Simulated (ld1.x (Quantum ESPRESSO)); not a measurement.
# Pm (Z = 61): TM pseudisation with PBE, scalar-relativistic reference atom.

Input for ld1.x (Quantum ESPRESSO) 7.5:

```
&input
   title='Pm', zed=61., rel=1, dft='PBE', iswitch=3,
   config='[Xe] 4f5 5d0 6s2 6p0',
   nld=4, rlderiv=4.10, eminld=-2.0, emaxld=5.0, deld=0.02
 /
 &inputp
   pseudotype=2, tm=.true., lloc=1,
   nlcc=.true., new_core_ps=.true., rcore=1.65,
   file_pseudopw='Pm.UPF', file_wfcaegen='ae.wfc', file_wfcncgen='nc.wfc', file_beta='beta', file_chi='chi'
 /
4
6S  1  0   2.00   0.00  3.65  3.65  0.0
5D  3  2   0.00   0.00  2.55  2.55  0.0
4F  4  3   5.00   0.00  1.55  1.55  0.0
6P  2  1   0.00   0.00  3.80  3.80  0.0
 &test
   configts(1)='4f5 5d0 6s2 6p0'
 /
```

Command:

```bash
ld1.x < Pm.in > Pm.out
```

The program printed (shortened: banner, matrices, multipoles, cross overlaps and the repeated all-electron block are left out):

```
Program LD1 v.7.5
     --------------------------- All-electron run ----------------------------

     Pm
     scalar relativistic calculation

     atomic number is 61.00
     dft =PBE   lsd =0 sic =0 latt =0  beta=0.20 tr2=1.0E-14
     Exchange-correlation= PBE
                           (   1   4   3   4   0   0   0)
     mesh =1259 r(mesh) = 100.89962 a.u. xmin = -7.00 dx = 0.01250
     1 Ry =  13.60569312 eV, c = 137.03599908

     n l     nl                  e(Ry)          e(Ha)          e(eV)
     1 0     1S 1( 2.00)     -3309.2406     -1654.6203    -45024.5119
     2 0     2S 1( 2.00)      -538.0379      -269.0189     -7320.3782
     2 1     2P 1( 6.00)      -480.4554      -240.2277     -6536.9290
     3 0     3S 1( 2.00)      -117.3281       -58.6640     -1596.3299
     3 1     3P 1( 6.00)       -99.2502       -49.6251     -1350.3677
     4 0     4S 1( 2.00)       -23.3280       -11.6640      -317.3940
     4 1     4P 1( 6.00)       -17.3969        -8.6985      -236.6970
     3 2     3D 1(10.00)       -74.4846       -37.2423     -1013.4152
     5 0     5S 1( 2.00)        -3.0775        -1.5388       -41.8717
     5 1     5P 1( 6.00)        -1.6663        -0.8331       -22.6710
     4 2     4D 1(10.00)        -9.0225        -4.5113      -122.7576
     4 3     4F 1( 5.00)        -0.1582        -0.0791        -2.1523
     5 2     5D 1( 0.00)        -0.1325        -0.0662        -1.8027
     6 0     6S 1( 2.00)        -0.2603        -0.1302        -3.5419
     6 1     6P 1( 0.00)        -0.0897        -0.0448        -1.2198

     final scf error:  5.3E-15 reached in  32 iterations

     Etot =  -20041.139296 Ry,  -10020.569648 Ha, -272673.591103 eV

     Ekin =   21377.325812 Ry,   10688.662906 Ha,  290853.334783 eV
     Encl =  -48731.525912 Ry,  -24365.762956 Ha, -663026.186974 eV
     Eh   =    7770.315099 Ry,    3885.157549 Ha,  105720.522701 eV
     Exc  =    -457.254295 Ry,    -228.627147 Ha,   -6221.261614 eV

     normalization and overlap integrals

     s(1S/1S) =  1.000000  <r> =   0.0232  <r2> =    0.0007  r(max) =   0.0148
     s(2S/2S) =  1.000000  <r> =   0.0990  <r2> =    0.0116  r(max) =   0.0843
     s(2P/2P) =  1.000000  <r> =   0.0871  <r2> =    0.0093  r(max) =   0.0673
     s(3S/3S) =  1.000000  <r> =   0.2605  <r2> =    0.0775  r(max) =   0.2379
     s(3P/3P) =  1.000000  <r> =   0.2588  <r2> =    0.0776  r(max) =   0.2350
     s(4S/4S) =  1.000000  <r> =   0.5929  <r2> =    0.3966  r(max) =   0.5497
     s(4P/4P) =  1.000000  <r> =   0.6278  <r2> =    0.4481  r(max) =   0.5779
     s(3D/3D) =  1.000000  <r> =   0.2362  <r2> =    0.0657  r(max) =   0.1924
     s(5S/5S) =  1.000000  <r> =   1.4405  <r2> =    2.3351  r(max) =   1.2861
     s(5P/5P) =  1.000000  <r> =   1.6938  <r2> =    3.2647  r(max) =   1.4574
     s(4D/4D) =  1.000000  <r> =   0.6882  <r2> =    0.5498  r(max) =   0.6000
     s(4F/4F) =  1.000000  <r> =   1.0687  <r2> =    1.6306  r(max) =   0.6387
     s(5D/5D) =  1.000000  <r> =   3.3295  <r2> =   13.9176  r(max) =   2.2015
     s(6S/6S) =  1.000000  <r> =   4.3769  <r2> =   21.7639  r(max) =   3.7215
     s(6P/6P) =  1.000000  <r> =   6.1009  <r2> =   42.8032  r(max) =   5.0235

     ------------------------ End of All-electron run ------------------------

     --------------------- Generating NC pseudopotential ---------------------

      Generating local pot.: lloc=1, matching radius rcloc =   3.8000

      Computing core charge for nlcc:

       r > 1.65 : true rho core
      Core charge pseudized with two Bessel functions
      Integrated core pseudo-charge :  12.58

      Wfc   6S  rcut= 3.630  Using Troullier-Martins method

      Wfc   5D  rcut= 2.558  Using Troullier-Martins method

      Wfc   4F  rcut= 1.551  Using Troullier-Martins method

     ------------------- End of pseudopotential generation -------------------

     Computing logarithmic derivative in   4.08735
     Computing logarithmic derivative in   4.08735
     Computing the partial wave expansion
     R is outside the sphere for l=    0 j= 0.00
       no projector for channel:   1
     R is outside the sphere for l=    2 j= 0.00
     R is outside the sphere for l=    3 j= 0.00

     ---------------------- Testing the pseudopotential ----------------------

     Pm
     scalar relativistic calculation

     atomic number is 61.00   valence charge is  7.00
     dft =PBE   lsd =0 sic =0 latt =0  beta=0.20 tr2=1.0E-14
     mesh =1259 r(mesh) = 100.89962 xmin = -7.00 dx = 0.01250

     n l     nl             e AE (Ry)        e PS (Ry)    De AE-PS (Ry)
     4 3     4F   1( 5.00)       -0.15819       -0.15818       -0.00000
     3 2     5D   1( 0.00)       -0.13249       -0.13249       -0.00000
     1 0     6S   1( 2.00)       -0.26032       -0.26032        0.00000
     2 1     6P   1( 0.00)       -0.08965       -0.08966        0.00000

     eps = 9.1E-16  iter = 13

     Etot =  -20041.139296 Ry,  -10020.569648 Ha, -272673.591103 eV
     Etotps =   -42.685492 Ry,     -21.342746 Ha,    -580.765698 eV

     Ekin =     103.753191 Ry,      51.876595 Ha,    1411.634076 eV
     Encl =     -48.320199 Ry,     -24.160099 Ha,    -657.429794 eV
     Ehrt =      27.068003 Ry,      13.534001 Ha,     368.278940 eV
     Ecxc =     -25.504983 Ry,     -12.752491 Ha,    -347.012968 eV
     (Ecc =     -15.111075 Ry,      -7.555538 Ha,    -205.596652 eV)
     Epseu=     -99.681504 Ry,     -49.840752 Ha,   -1356.235952 eV

     ---------------------- End of pseudopotential test ----------------------
```

Note: ghost state, extra bound levels that the all-electron valence spectrum of the same l lacks: s at -0.23 eV. A true bound ghost makes a file unfit for plane-wave use.

Generation and configuration tests took about 2 s on one core of a shared server CPU.

Transferability test of the new file with ld1.x, input:

```
&input
   title='Pm', zed=61., rel=1, dft='PBE', iswitch=2,
   config='[Xe] 4f5 5d0 6s2 6p0'
 /
 &test
   file_pseudo='Pm.UPF', nconf=8,
   configts(1)='4f5 5d0 6s2 6p0',
   configts(2)='4f5 5d0 6s1 6p0',
   configts(3)='4f5 5d0 6s0 6p0',
   configts(4)='4f4 5d0 6s0 6p0',
   configts(5)='4f5 5d0 6s1 6p1',
   configts(6)='4f5 5d0 6s1.5 6p0',
   configts(7)='4f5 5d0 6s0 6p1',
   configts(8)='4f4 5d1 6s2 6p0'
 /
```

```bash
ld1.x < Pm.test.in > Pm.test.out
```

Pseudopotential blocks of its output, shortened (energy terms left out; the distinct warnings before each block abridged to one line each):

```
     ---------------------- Testing the pseudopotential ----------------------

     n l     nl             e AE (Ry)        e PS (Ry)    De AE-PS (Ry)
     4 3     4F   1( 5.00)       -0.15819       -0.15818       -0.00000
     3 2     5D   1( 0.00)       -0.13249       -0.13249       -0.00000
     1 0     6S   1( 2.00)       -0.26032       -0.26032        0.00000
     2 1     6P   1( 0.00)       -0.08965       -0.08966        0.00000

     eps = 8.6E-15  iter =  7

     Etot =  -20041.139296 Ry,  -10020.569648 Ha, -272673.591103 eV
     Etotps =   -42.685491 Ry,     -21.342745 Ha,    -580.765691 eV

     ---------------------- End of pseudopotential test ----------------------

          BEWARE! Errors in PS-KS equations
     Warning: n=4, l=3 expected 0 nodes, found 1
     ---------------------- Testing the pseudopotential ----------------------

     n l     nl             e AE (Ry)        e PS (Ry)    De AE-PS (Ry)
     4 3     4F   1( 5.00)       -0.59916       -0.57336       -0.02580  !
     3 2     5D   1( 0.00)       -0.53395       -0.52328       -0.01068  !
     1 0     6S   1( 1.00)       -0.61079       -0.60733       -0.00346
     2 1     6P   1( 0.00)       -0.38764       -0.38416       -0.00348

     eps = 6.7E-15  iter =  9

     Etot =  -20040.707645 Ry,  -10020.353822 Ha, -272667.718180 eV
     Etotps =   -42.255507 Ry,     -21.127754 Ha,    -574.915462 eV
     dEtot_ae =       0.431652 Ry
     dEtot_ps =       0.429984 Ry,   Delta E=       0.001668 Ry

     ---------------------- End of pseudopotential test ----------------------

          ---------------------- Testing the pseudopotential ----------------------

     n l     nl             e AE (Ry)        e PS (Ry)    De AE-PS (Ry)
     4 3     4F   1( 5.00)       -1.11651       -1.12521        0.00870  !
     3 2     5D   1( 0.00)       -0.99993       -1.00732        0.00739  !
     1 0     6S   1( 0.00)       -0.99884       -1.04465        0.04580  !
     2 1     6P   1( 0.00)       -0.71435       -0.72645        0.01210  !

     eps = 2.4E-15  iter =  8

     Etot =  -20039.903542 Ry,  -10019.951771 Ha, -272656.777802 eV
     Etotps =   -41.444981 Ry,     -20.722491 Ha,    -563.887697 eV
     dEtot_ae =       1.235755 Ry
     dEtot_ps =       1.240510 Ry,   Delta E=      -0.004755 Ry

     ---------------------- End of pseudopotential test ----------------------

          Warning: n=1, l=0 expected 0 nodes, found 1
     ---------------------- Testing the pseudopotential ----------------------

     n l     nl             e AE (Ry)        e PS (Ry)    De AE-PS (Ry)
     4 3     4F   1( 4.00)       -2.32653       -2.62774        0.30121  !
     3 2     5D   1( 0.00)       -1.78589       -1.86440        0.07851  !
     1 0     6S   1( 0.00)       -1.59068       -1.59068        0.00000
     2 1     6P   1( 0.00)       -1.22427       -1.30719        0.08292  !

     eps = 2.5E-17  iter =  7

     Etot =  -20038.198647 Ry,  -10019.099323 Ha, -272633.581524 eV
     Etotps =   -39.588439 Ry,     -19.794219 Ha,    -538.628149 eV
     dEtot_ae =       2.940650 Ry
     dEtot_ps =       3.097052 Ry,   Delta E=      -0.156402 Ry

     ---------------------- End of pseudopotential test ----------------------

          ---------------------- Testing the pseudopotential ----------------------

     n l     nl             e AE (Ry)        e PS (Ry)    De AE-PS (Ry)
     4 3     4F   1( 5.00)       -0.24844       -0.24491       -0.00353
     3 2     5D   1( 0.00)       -0.20158       -0.20046       -0.00113
     1 0     6S   1( 1.00)       -0.31078       -0.31030       -0.00048
     2 1     6P   1( 1.00)       -0.13099       -0.13016       -0.00082

     eps = 8.9E-15  iter = 15

     Etot =  -20040.964074 Ry,  -10020.482037 Ha, -272671.207083 eV
     Etotps =   -42.510163 Ry,     -21.255081 Ha,    -578.380231 eV
     dEtot_ae =       0.175222 Ry
     dEtot_ps =       0.175328 Ry,   Delta E=      -0.000106 Ry

     ---------------------- End of pseudopotential test ----------------------

          ---------------------- Testing the pseudopotential ----------------------

     n l     nl             e AE (Ry)        e PS (Ry)    De AE-PS (Ry)
     4 3     4F   1( 5.00)       -0.36809       -0.35685       -0.01124  !
     3 2     5D   1( 0.00)       -0.32406       -0.31972       -0.00435
     1 0     6S   1( 1.50)       -0.42999       -0.42813       -0.00186
     2 1     6P   1( 0.00)       -0.23267       -0.23140       -0.00127

     eps = 1.3E-15  iter = 12

     Etot =  -20040.967306 Ry,  -10020.483653 Ha, -272671.251053 eV
     Etotps =   -42.513865 Ry,     -21.256932 Ha,    -578.430597 eV
     dEtot_ae =       0.171990 Ry
     dEtot_ps =       0.171626 Ry,   Delta E=       0.000364 Ry

     ---------------------- End of pseudopotential test ----------------------

          BEWARE! Errors in PS-KS equations
     ---------------------- Testing the pseudopotential ----------------------

     n l     nl             e AE (Ry)        e PS (Ry)    De AE-PS (Ry)
     4 3     4F   1( 5.00)       -0.68505       -0.68841        0.00337
     3 2     5D   1( 0.00)       -0.60081       -0.60301        0.00220
     1 0     6S   1( 0.00)       -0.66019       -0.66855        0.00836  !
     2 1     6P   1( 1.00)       -0.43491       -0.43490       -0.00001

     eps = 2.6E-15  iter = 14

     Etot =  -20040.483290 Ry,  -10020.241645 Ha, -272664.665682 eV
     Etotps =   -42.027950 Ry,     -21.013975 Ha,    -571.819391 eV
     dEtot_ae =       0.656006 Ry
     dEtot_ps =       0.657541 Ry,   Delta E=      -0.001535 Ry

     ---------------------- End of pseudopotential test ----------------------

          BEWARE! Errors in PS-KS equations
     Warning: n=3, l=2 expected 0 nodes, found 1
     ---------------------- Testing the pseudopotential ----------------------

     n l     nl             e AE (Ry)        e PS (Ry)    De AE-PS (Ry)
     4 3     4F   1( 4.00)       -0.54971       -0.55560        0.00588  !
     3 2     5D   1( 1.00)       -0.20848       -0.65743        0.44894  !
     1 0     6S   1( 2.00)       -0.28895       -0.28895        0.00000
     2 1     6P   1( 0.00)       -0.09840       -0.02952       -0.06888  !

     eps = 6.4E-15  iter = 40

     Etot =  -20040.960291 Ry,  -10020.480145 Ha, -272671.155609 eV
     Etotps =   -18.568780 Ry,      -9.284390 Ha,    -252.641122 eV
     dEtot_ae =       0.179006 Ry
     dEtot_ps =      24.116711 Ry,   Delta E=     -23.937705 Ry

     ---------------------- End of pseudopotential test ----------------------
```
